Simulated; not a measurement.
Values are calculated unless marked as measured or tabulated.
Q: These are the eigenvalues of the occupied orbitals of an atom or ion with whole-number occupations (eV). Code: a radial shooting solver on a logarithmic mesh with Libxc functionals. Model: scalar-relativistic Kohn-Sham, BLYP, spin-polarised, spherical densities, finite nucleus; Fermi nuclear charge, rms radius of each element as measured or else 0.836 A^(1/3) + 0.57 fm.

1s down: -135666.6
1s up: -135666.6
2s up: -26144.08
2s down: -26143.96
2p up: -21244.31
2p down: -21244.20
3s up: -6866.475
3s down: -6866.421
3p up: -5525.906
3p down: -5525.848
3d up: -4471.808
3d down: -4471.716
4s up: -1940.574
4s down: -1940.469
4p up: -1503.214
4p down: -1503.116
4d up: -1101.840
4d down: -1101.723
4f up: -691.6020
4f down: -691.4810
5s up: -571.9357
5s down: -571.6394
5p up: -429.6627
5p down: -429.3944
5d up: -289.0526
5d down: -288.7855
6s up: -192.1352
6s down: -191.1430
6p up: -147.6587
6p down: -146.2393
6d up: -102.7928
7s up: -86.0985
7s down: -85.1346

Which element is it, and in what charge state? The configuration may be excited. Open shells, if any, are filled with parallel spins first.

A: Z = 98, californium, charge +8: Cf8+ in [Rn] 6d2 7s2. The list shows which subshells hold electrons but not how many an open one holds; the 1s level, -4985.7 hartree, gives Z - s = 99.9 by -(Z - s)^2/2, which with screening and relativity narrows Z to a few neighbours, and the depths of the outer levels then fix element, charge and occupations together.

Time and hardware: the run behind this took 0.45 s of wall time on one thread (processor not recorded).
